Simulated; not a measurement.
Input:

Input:
```yaml
crystal:
  periodic: [false, false, false]
  atoms:
    - {symbol: Re, position_ang: [0.00000000, 0.00000000, 0.00000000]}
    - {symbol: F, position_ang: [-0.00000000, -0.00000000, -1.92957506]}
    - {symbol: F, position_ang: [0.00000000, 0.00000000, 1.92957506]}
basis:
  gaussian:
    orbitals: def2-TZVPP
hamiltonian:
  xc: pbe
magnetization: {spin_polarized: true, initial_magnetization: 5}
correlation: {method: rpa, electrons: outside_noble_gas}
```

### Question
Which total energy does the run end on?

### Answer
-277.54168 Eh (RPA@PBE/def2-TZVPP). The basis has 118 functions.

The spin state was set by rule; other spins were not relaxed.
